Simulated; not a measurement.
**A barrier at the coupled-cluster level**

Start structure (C2H6ClSi, doublet), relaxed at PBE0-D4/def2-TZVP:

H1  (-1.416, -2.431, 0.965)
Si2  (1.277, -0.341, 0.027)
Cl3  (0.857, -1.504, -1.617)
C4  (-0.116, 0.838, 0.335)
C5  (-1.221, 0.908, -0.400)
H6  (1.479, -1.247, 1.184)
H7  (2.543, 0.385, -0.243)
H8  (-0.011, 1.516, 1.182)
H9  (-1.378, 0.256, -1.254)
H10  (-2.013, 1.618, -0.180)
(Å)

The step: C₂H₅ClSi (C=C[SiH2]Cl) + H → C₂H₆ClSi ([CH2][CH2][SiH2][Cl]); bonds formed: H1–C4. Program: an electronic-structure code. Basis: def2-TZVPP and def2-QZVPP. Cores are frozen in the correlated methods; orbitals are unrestricted. Extrapolation: Hartree–Fock as exp(−7.88 √X), correlation as X^−2.97. Energies below are by CCSD(T) at an estimated basis limit (MP2 extrapolated from triple and quadruple zeta, plus CCSD(T) − MP2 in triple zeta).

Question: What are the electronic barrier and the energy of the step, from the start structure to the end structure? (An estimate is asked for; the value comes from the calculation.)

Answer: The calculation gives: Barrier 0.121 eV; step energy -1.742 eV (downhill); reverse barrier, their difference, 1.863 eV. Barrier and step energy count from the start structure, the reverse barrier from the end structure.

The saddle point: One imaginary mode of 508i cm⁻¹.
```tsv
pair	start (Å)	saddle (Å)	end (Å)
H1–C4	3.57	2.16	1.10
```

Zero-point energy (harmonic, PBE0-D4): ZPE is 1.683 eV at the start and 1.694 eV at the saddle, so the barrier goes from 0.121 to 0.133 eV.

No T1 diagnostic of these runs exceeds 0.028. ⟨S²⟩ of the unrestricted Hartree–Fock references: 0.75 to 0.92 (a pure state has 0.75). The unrestricted reference is spin-contaminated, which hurts MP2 most.

Labels in which every atom is bracketed show which atoms are joined, not bond orders.

For scale, one of the runs: CCSD(T)/def2-TZVPP, 230 basis functions, launched by `dft run in.yaml --threads 8 --pin off --events-out ev --progress --plain --max-ram 19148MiB`. Time: 3.6 min of wall clock on 8 CPU threads of an Intel Xeon; the host was shared. Peak host memory: 10 GiB.
